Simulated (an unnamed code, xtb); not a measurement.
One start, two levels: C2H7FSi2, drawn as C[Si](=[SiH2])CF.

```xyz
12

F     -2.0117    -1.5677     0.4699
C      1.5107    -0.8929     0.4792
Si     0.1931     1.5114    -1.4821
Si     0.0135     0.0851    -0.0534
C     -1.6491    -0.2588     0.7222
H      2.2765    -0.2021     0.8878
H      1.2163    -1.6235     1.2603
H      1.9282    -1.4335    -0.3949
H     -0.9876     2.2788    -1.9048
H      1.5040     1.7759    -2.0935
H     -2.4092     0.4250     0.2917
H     -1.5845    -0.0976     1.8177
```
Charge 0, spin multiplicity 1.

With GFN2-xTB (xtb 6.7.1) the first stationary point (minimum) lies 25.5 kcal/mol below the start; the intended bonds are there; point group C1.

Problem. What does PBE0/def2-TZVP, restricted as run in the unnamed code give from the same start?

Solution. The same connectivity: the first stationary point (minimum) lies 6.42 kcal/mol below the start; the intended bonds are there; point group C1.
Bonds (Å): F1–C5 1.393, C2–Si4 1.866, C2–H6 1.093, C2–H7 1.092, C2–H8 1.091, Si3–Si4 2.150, Si3–H9 1.483, Si3–H10 1.483, Si4–C5 1.896, C5–H11 1.094, C5–H12 1.096; angles (°): Si4–C2–H6 110.4, Si4–C2–H7 110.3, Si4–C2–H8 110.8, H6–C2–H7 108.0, H6–C2–H8 108.4, H7–C2–H8 108.9, Si4–Si3–H9 118.2, Si4–Si3–H10 120.1, H9–Si3–H10 113.8, C2–Si4–Si3 125.0, C2–Si4–C5 113.0, Si3–Si4–C5 118.9, F1–C5–Si4 111.4, F1–C5–H11 108.6 (the first ones only). PBE0: Another start of this set, the 1,3-disilacyclobutane F[SiH]1C[SiH2]C1, ends 87.3 kcal/mol lower at this level (bonds 4 C–H, 4 C–Si, 1 F–Si, 3 H–Si; Cs; the two Si atoms, across the ring, also fall within the distance limit, a contact rather than a bond). Bonds are judged by distance (1.2 times the sum of covalent radii, 1.32 for bridging hydrogen, 1.5 where pieces are held stiffly; atoms across a flat four-ring of two O, N, S or halogen bridges, and doubly bridged s-block atoms, are not joined).
